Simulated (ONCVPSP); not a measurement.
## Plane-wave convergence, ONCV potential for silver (Ag)

```
Element                 : Ag
Generator               : ONCVPSP 4.0.1
Type                    : optimised norm-conserving Vanderbilt (ONCV)
Functional              : PW91
Relativity              : scalar-relativistic
Frozen core             : [Ar] 3d10 4s2
Valence charge          : 17
Reference configuration : 4p6 4d10 5s1
Partial waves           : 5s: rc 2.50 bohr, ncon 3, nbas 6, qcut 2.8 1/bohr, 3 projectors, debl 3.5 Ha; 4p: rc 1.55 bohr, ncon 4, nbas 7, qcut 6.9 1/bohr, 2 projectors, debl 2.2 Ha; 4d: rc 1.75 bohr, ncon 4, nbas 9, qcut 9.9 1/bohr, 2 projectors, debl 3.5 Ha
Local potential         : polynomial inside 1.25 bohr (lpopt 3, dvloc0 6 Ha)
Core correction         : Teter function, fcfact 4.5, rcfact 1.65
```

**Question.** For each optimised wave give the share of its norm inside rc, the residual kinetic energy above qcut (Ha) and the cutoffs (Ha) for errors of 10, 1, 0.1 and 0.01 mHa per electron.

**Answer.**

```json
{"wave": "5s", "norm inside rc": "0.341", "residual KE": "4.7e-04", "10 mHa": "2.1", "1 mHa": "3.6", "0.1 mHa": "11.1", "0.01 mHa": "20.6"}
{"wave": "s projector 2", "norm inside rc": "0.139", "residual KE": "2.4e-01", "10 mHa": "15.7", "1 mHa": "21.9", "0.1 mHa": "38.9", "0.01 mHa": "79.6"}
{"wave": "s projector 3", "norm inside rc": "0.120", "residual KE": "8.1e-01", "10 mHa": "17.4", "1 mHa": "22.5", "0.1 mHa": "45.4", "0.01 mHa": "102.8"}
{"wave": "4p", "norm inside rc": "0.923", "residual KE": "1.7e-05", "10 mHa": "15.1", "1 mHa": "18.6", "0.1 mHa": "21.8", "0.01 mHa": "24.6"}
{"wave": "p projector 2", "norm inside rc": "0.030", "residual KE": "6.5e-06", "10 mHa": "10.4", "1 mHa": "14.8", "0.1 mHa": "18.3", "0.01 mHa": "22.7"}
{"wave": "4d", "norm inside rc": "0.756", "residual KE": "2.0e-08", "10 mHa": "23.9", "1 mHa": "30.3", "0.1 mHa": "35.8", "0.01 mHa": "40.2"}
{"wave": "d projector 2", "norm inside rc": "0.164", "residual KE": "2.2e-07", "10 mHa": "25.3", "1 mHa": "32.3", "0.1 mHa": "38.1", "0.01 mHa": "42.7"}
```

The occupied waves need 30 Ha and 36 Ha for 1 and 0.1 mHa.

The ONCVPSP run behind this took 5.4 s on one thread (processor not recorded).
